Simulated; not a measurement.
Reaction (ligand exchange at a B–S bond): `O[SiH2]SBF` + acetic acid → `CC(=O)OBF` + `O[SiH2]S`

Computed with an electronic-structure code on PBE0-D4/def2-TZVP structures; ΔE is electronic, products minus reactants. CCSD(T)/CBS is the MP2 limit (def2-TZVPP, def2-QZVPP) plus CCSD(T) − MP2 in def2-TZVPP, frozen cores. Functionals use def2-TZVPP. B3LYP here is the variant with VWN-RPA as its local correlation; programs differ in this. One conformer a species, not always the lowest.

CCSD(T)/CBS gives -9.2 kcal/mol.

Q: Another level gave -9.0 kcal/mol. Which?
A. B3LYP/def2-TZVPP
B. HF/def2-TZVPP
C. PBE0/def2-TZVPP
D. ωB97X-V/def2-TZVPP

A: D. ωB97X-V -9.0, B3LYP -10.1, HF/def2-TZVPP -13.6, PBE0 -7.6 kcal/mol.

Largest T1 diagnostic among the species: 0.015.

In def2-TZVPP, CCSD(T) changes the Hartree–Fock value by +3.9 kcal/mol (the triples alone add +0.8 kcal/mol) and MP2 changes it by +5.0 kcal/mol. From PBE to PBE0 (25 % exact exchange), in def2-TZVPP and without D4, ΔE moves by −1.1 kcal/mol.

CCSD(T)/CBS has its own doubt, a few kJ/mol and more with outer-core shells, so smaller differences from it don't rank the levels.

Wall-clock times of runs on species here: PBE0-D4/def2-TZVP vibrational analysis (3 runs), 43 s to 1.9 min each. They ran on 2 to 4 threads of AMD EPYC 7571 or Arm Neoverse V2 (where recorded). Some shared hosts; development build.
